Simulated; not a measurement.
All-electron atom: Kr4+ in [Ar] 3d10 4s2 4p2. Calculated with a radial shooting solver on a logarithmic mesh with Libxc functionals: Dirac Kohn-Sham, Wu-Cohen GGA, spin-unpolarised, spherical densities, point nucleus; open shells are shared between the two j in proportion to 2j + 1.

Unscreened Slater integrals over Kohn-Sham orbitals (hartree). Large and small components are both included. Empty in this configuration: 4d3/2.

integral,value
"F0(4p3/2,4p3/2)",0.56114
"F2(4p3/2,4p3/2)",0.29907
"F0(4p3/2,4p1/2)",0.56529
"G2(4p3/2,4p1/2)",0.30094
"F0(4p3/2,4s1/2)",0.59186
"G1(4p3/2,4s1/2)",0.40092
"F0(4p3/2,3d5/2)",0.72166
"F2(4p3/2,3d5/2)",0.16575
"G1(4p3/2,3d5/2)",0.056743
"G3(4p3/2,3d5/2)",0.053269
"F0(4p3/2,4d3/2)",0.48164
"F2(4p3/2,4d3/2)",0.23985
"G1(4p3/2,4d3/2)",0.29398
"G3(4p3/2,4d3/2)",0.18135
"F0(4p1/2,4p1/2)",0.56957
"F0(4p1/2,4s1/2)",0.59695
"G1(4p1/2,4s1/2)",0.40728
"F0(4p1/2,3d5/2)",0.73135
"G3(4p1/2,3d5/2)",0.055067
"F0(4p1/2,4d3/2)",0.48402
"G1(4p1/2,4d3/2)",0.29098
"F0(4s1/2,4s1/2)",0.62964
"F0(4s1/2,3d5/2)",0.79671
"G2(4s1/2,3d5/2)",0.072354
"F0(4s1/2,4d3/2)",0.49917
"G2(4s1/2,4d3/2)",0.20416
"F0(3d5/2,3d5/2)",1.6539
"F2(3d5/2,3d5/2)",0.79625
"F4(3d5/2,3d5/2)",0.50184
"F0(3d5/2,4d3/2)",0.57392
"F2(3d5/2,4d3/2)",0.10271
"G2(3d5/2,4d3/2)",0.039611
"G4(3d5/2,4d3/2)",0.029245
"F0(4d3/2,4d3/2)",0.43105
"F2(4d3/2,4d3/2)",0.22474

Cost: the calculation behind this took 0.17 s of wall time on one thread of Arm Neoverse N1. The host was shared with other jobs.
